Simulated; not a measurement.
Values are calculated unless marked as measured or tabulated.
Kinetic energies: the exact non-interacting value of the Kohn-Sham orbitals and orbital-free approximations, as 100 (|E| - |E exact|)/|E exact|, negative where the magnitude is too small. Species: Cu+ [Ar] 3d10; P4+ [Ne] 3s1; Ar [Ar]; Ca [Ar] 4s2; He [He]. Code: a radial shooting solver on a logarithmic mesh with Libxc functionals. Model: non-relativistic Kohn-Sham, PBE, spin-polarised, spherical densities, point nucleus. Every spin shell is full or empty, so the densities are truly spherical. Functionals are evaluated on that one density, not self-consistently.

functional           Cu+      P4+       Ar       Ca       He
exact (hartree)  1638.82  336.633  526.733  676.672  2.85595
Thomas-Fermi       -6.45    -7.40    -7.05    -6.94   -11.25
von Weizsacker    -50.06   -37.10   -41.56   -43.34    0.00
TF + vW           +43.49   +55.51   +51.39   +49.72   +88.75
TF + vW/9          -0.90    -0.41    -0.56    -0.65    -0.13
TF + vW/5          +3.54    +5.18    +4.64    +4.39    +8.75
LC94               -0.14    +0.24    +0.16    +0.08    -0.44
APBEK              -0.05    +0.37    +0.29    +0.20    -0.51
revAPBEK           +0.19    +0.75    +0.62    +0.51    +0.38
Perdew 92          -0.89    -0.39    -0.54    -0.64    -0.11
Thakkar            -0.57    +0.06    -0.09    -0.21    -0.13
Pearson            -1.35    -1.60    -1.42    -1.41    -4.91
LKT               +23.65   +32.19   +29.12   +27.92   +58.84
PG1               +18.74   +26.24   +23.47   +22.42   +51.16
DePristo-Kress     -0.22    +0.17    +0.09    +0.01    -0.41
Ernzerhof          -0.51    +0.34    +0.01    -0.13    +3.08

Timing: 5 timed runs behind this needed 0.12 to 0.26 s of wall time each (median 0.19 s), on one thread (processor not recorded).
